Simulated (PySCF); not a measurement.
Structure problem from calculated spectra and properties.

Formula: C3H10Ge.

| Property | Result |
| --- | --- |
| 13C NMR | chemical shifts (computed TMS as zero) by class: 23.1 (2 C), 18.6 (1 C) ppm [GIAO B3LYP/pcSseg-1 (pcSseg-2 on Ge)] |
| Polarisability | 70.9 au [CAM-B3LYP/def2-SVPD] |
| XPS | C1s 290.3, C1s 290.6 (×2) eV [ΔSCF SCAN, pcX-2 on the ionised atom, pcseg-1 elsewhere, spin-free X2C] |
| UV, first state | lowest singlet excitation: 7.39 eV (168 nm, f = 0.004) [TDDFT CAM-B3LYP/def2-SVPD] |
| Couplings | largest of the computed one-bond spin–spin couplings (means over like bonds): 13C–1H +122.5, 13C–1H +121.0 (×6), 13C–13C +28.8 (×2) Hz [PBE/pcJ-1 (pcSseg-1 on Ge), spin–dipole term left out] |
| Dipole | 0.82 D [CAM-B3LYP/def2-SVPD] |
| UV, strongest line | among the 15 lowest singlet transitions: S3 at 8.27 eV (150 nm, f = 0.308) [TDDFT CAM-B3LYP/def2-SVPD] |
| Rotational structure | rotational constants A, B, C: 7.334, 2.751, 2.189 GHz [PBE0-D3(BJ)/def2-SVP] |
| NMR, other nuclei | isotropic shieldings of nuclei other than C and H, by class: 1486 (1 Ge) ppm [GIAO B3LYP/pcSseg-1 (pcSseg-2 on Ge)] |

Electronic properties: PySCF, gas phase, density fitting. Levels stand in brackets. Geometry: PBE0-D3(BJ)/def2-SVP; no solvent, vibrations or thermal averaging. The calculation (core ionisation apart) is non-relativistic and has no spin–orbit coupling, an omission that weighs most on germanium. NMR classes are plain means over equivalent atoms (diastereotopic ones count apart unless rotation or inversion swaps them), as if these changed places fast.

Task: What is the compound? Reason from the data.

Result: 3 carbons fall into 2 classes; from least to most shielded: carbon bonded to C and 3 H (23.1 ppm, 2 C), carbon bonded to 2 C, Ge and H (18.6 ppm). The other shieldings belong to: 1486 ppm, germanium bonded to C and 3 H. The couplings run between: +122.5 Hz, carbon bonded to 2 C, Ge and H and its hydrogen; +121.0 Hz, carbon bonded to C and 3 H and its hydrogen (with 5 like pairs); +28.8 Hz, carbon bonded to 2 C, Ge and H and carbon bonded to C and 3 H (with 1 like pair). The core levels belong to: C1s 290.3 eV, carbon bonded to 2 C, Ge and H; C1s 290.6 eV, carbon bonded to C and 3 H. No core level of Ge was computed. The optimised geometry has point group Cs and is an asymmetric top. Structure: Ge(iPr)H3, `C[CH](C)[GeH3]`. Computed isomers that give other values at the same levels: `[CH3][GeH]([CH3])[CH3]` (rotational constant A: 4.747 GHz; this holds for the one conformer computed); `CC[CH2][GeH3]` (core binding energies: C1s 290.2, C1s 290.6, C1s 290.7 eV); `[H][Ge]([H])([CH3])[CH2]C` (13C chemical shifts (computed TMS as zero) by class: 13.4 (1 C), 10.7 (1 C), -5.4 (1 C) ppm). The assignments are read from this structure; whether some other isomer fits the data as well wasn't checked. NMR values of atoms bound to Ge lack the spin–orbit term that these neighbours bring.

Timing: 8 timed runs behind this (inputs of 14 atoms) needed 16 to 43 s of wall time each (median 30 s), on one thread of Arm Neoverse V1 or Intel Xeon at 2.5 GHz (where recorded). Of these: PBE/pcJ-1 Ge:pcSseg-1 indirect spin-spin coupling, 27 s; B3LYP/pcSseg-1 Ge:pcSseg-2 NMR shielding (2 runs), 16 to 43 s each; PBE0-D3(BJ)/def2-SVP geometry optimisation (2 runs), 32 to 41 s each; TDDFT CAM-B3LYP/def2-SVPD, 39 s. This isn't a like-for-like benchmark. Some hosts were shared with other jobs, which can slow a run.
